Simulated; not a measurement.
Mulliken charges of C₂H₃NOSe (`NC(O)=C=[Se]`) from B3LYP/def2-TZVPP (PBE0-D4/def2-TZVP geometry).

```json
{"atom": "N1", "x (Å)": "0.379", "y (Å)": "-0.174", "z (Å)": "1.262", "charge (e)": "-0.280"}
{"atom": "C2", "x (Å)": "-0.106", "y (Å)": "-0.192", "z (Å)": "-0.037", "charge (e)": "0.277"}
{"atom": "O3", "x (Å)": "-0.413", "y (Å)": "-1.455", "z (Å)": "-0.444", "charge (e)": "-0.277"}
{"atom": "C4", "x (Å)": "-0.288", "y (Å)": "0.881", "z (Å)": "-0.781", "charge (e)": "-0.215"}
{"atom": "Se5", "x (Å)": "-0.629", "y (Å)": "2.292", "z (Å)": "-1.678", "charge (e)": "-0.022"}
{"atom": "H6", "x (Å)": "1.225", "y (Å)": "-0.718", "z (Å)": "1.379", "charge (e)": "0.159"}
{"atom": "H7", "x (Å)": "0.480", "y (Å)": "0.756", "z (Å)": "1.638", "charge (e)": "0.158"}
{"atom": "H8", "x (Å)": "-0.557", "y (Å)": "-1.448", "z (Å)": "-1.396", "charge (e)": "0.200"}
```

**Question.** By hand: the dipole of these point charges (1 e Å = 4.8032 D).

**Answer.** Σ q r = (0.214, -0.126, 0.163) e Å, of length 0.297 e Å = 1.43 D.

**Question.** How does the dipole of the full density compare? (Estimate.)

**Answer.** The calculation gave: (0.293, -0.103, 0.061) e Å, 1.52 D; the point charges give 0.94 times that, at 24° from its direction.

Point charges leave out the atoms' own dipoles, such as those of lone pairs, and Mulliken's split depends on the basis, so the two needn't agree.

B3LYP here is the variant with VWN-RPA as its local correlation; programs differ in this.

Wall times of runs on this molecule (8 atoms): PBE0-D4/def2-TZVPP single point, 1.8 s; PBE0-D4/def2-TZVP relaxation, 23 s. They ran on 4 threads of Intel Xeon Platinum 8488C. The hosts were shared with other jobs. The program was a development build.
